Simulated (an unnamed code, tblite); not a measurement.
Removing and adding an electron: SnEt(SiH3)3 (C₂H₁₄Si₃Sn). The state is a singlet with charge 0. Geometry: PBE-D4/def2-SVP. The unnamed code, gas phase; energy differences of separate SCF runs; the oxidised species was run as a doublet alone; the reduced species was run as a doublet alone.

```xyz
20

Sn   -0.0184   -0.4506    0.1114
C    -1.2332    1.3672    0.3680
C    -0.5928    2.6022   -0.2635
H    -1.3833    1.4936    1.4600
H    -2.2270    1.1467   -0.0732
H    -1.2239    3.5063   -0.1219
H     0.4005    2.8272    0.1781
H    -0.4414    2.4796   -1.3563
Si   -1.1442   -2.4893    1.2401
H    -2.5022   -2.7487    0.6402
H    -1.3215   -2.2506    2.7175
H    -0.3031   -3.7253    1.0583
Si    2.3128   -0.0387    1.1620
H     2.1878    0.2729    2.6316
H     3.0006    1.1257    0.4961
H     3.1918   -1.2522    1.0093
Si    0.2789   -0.8990   -2.4220
H    -1.0552   -1.1374   -3.0819
H     1.1442   -2.1096   -2.6545
H     0.9295    0.2800   -3.0995
```

In the def2 sets Sn takes a core potential; there is no spin–orbit coupling. The xTB rows come from tblite. HOMO above LUMO, or a gap near zero within one spin, warns that the state may not be the lowest or that an electron is smeared out.

Task: Estimate orbital energies and vertical ionisation energies and electron affinities at: GFN1-xTB; GFN2-xTB; HF/def2-SVP; HF/def2-TZVP; PBE-D4/def2-SVP; PBE-D4/def2-TZVP; PBE0-D4/def2-SVP; PBE0-D4/def2-TZVP.

Result: 
```json
{"level": "GFN1-xTB", "−HOMO (eV)": "11.09", "vertical IE (eV)": "13.07", "−LUMO (eV)": "7.31", "vertical EA (eV)": "5.17", "HOMO–LUMO gap (eV)": "3.78", "IE − EA (eV)": "7.90", "remarks": "–"}
{"level": "GFN2-xTB", "−HOMO (eV)": "9.87", "vertical IE (eV)": "11.92", "−LUMO (eV)": "6.42", "vertical EA (eV)": "4.33", "HOMO–LUMO gap (eV)": "3.45", "IE − EA (eV)": "7.59", "remarks": "–"}
{"level": "HF/def2-SVP", "−HOMO (eV)": "–", "vertical IE (eV)": "–", "−LUMO (eV)": "–", "vertical EA (eV)": "-2.11", "HOMO–LUMO gap (eV)": "–", "IE − EA (eV)": "–", "remarks": "HOMO above zero (-1 doublet)"}
{"level": "HF/def2-TZVP", "−HOMO (eV)": "9.63", "vertical IE (eV)": "8.41", "−LUMO (eV)": "-2.35", "vertical EA (eV)": "–", "HOMO–LUMO gap (eV)": "11.98", "IE − EA (eV)": "–", "remarks": "–"}
{"level": "PBE-D4/def2-SVP", "−HOMO (eV)": "6.42", "vertical IE (eV)": "–", "−LUMO (eV)": "1.07", "vertical EA (eV)": "-0.85", "HOMO–LUMO gap (eV)": "5.35", "IE − EA (eV)": "–", "remarks": "HOMO above zero (-1 doublet)"}
{"level": "PBE-D4/def2-TZVP", "−HOMO (eV)": "6.44", "vertical IE (eV)": "8.69", "−LUMO (eV)": "1.27", "vertical EA (eV)": "–", "HOMO–LUMO gap (eV)": "5.16", "IE − EA (eV)": "–", "remarks": "gap within one spin near zero (+1 doublet)"}
{"level": "PBE0-D4/def2-SVP", "−HOMO (eV)": "7.44", "vertical IE (eV)": "–", "−LUMO (eV)": "0.35", "vertical EA (eV)": "-0.97", "HOMO–LUMO gap (eV)": "7.10", "IE − EA (eV)": "–", "remarks": "HOMO above zero (-1 doublet)"}
{"level": "PBE0-D4/def2-TZVP", "−HOMO (eV)": "7.42", "vertical IE (eV)": "8.97", "−LUMO (eV)": "0.52", "vertical EA (eV)": "–", "HOMO–LUMO gap (eV)": "6.89", "IE − EA (eV)": "–", "remarks": "–"}
```

   A HOMO above zero means that the electron is unbound at that level or that self-interaction error raises the level; the energy of removing that electron tells which. Raw xTB energy differences between charge states are shifted by several eV; the methods need an empirical correction for them. Sets without diffuse functions give affinities that are too small. A negative affinity means that the extra electron isn't bound; its size then hangs on the basis.

Timing (inputs of 20 atoms), wall time on Intel Xeon at 2.5 GHz: PBE-D4/def2-SVP single point in the unnamed code (2 runs), 4 to 8.5 s each on 4 threads; PBE-D4/def2-TZVP single point in the unnamed code (2 runs), 7 to 16 s each on 4 threads; PBE0-D4/def2-SVP single point in the unnamed code (2 runs), 7 to 19 s each on 4 threads; PBE0-D4/def2-TZVP single point in the unnamed code (2 runs), 14 s to 2.5 min each on 4 threads. Each time covers all that its run computed. The hosts were shared, so the times are rough. The unnamed code was a development build.
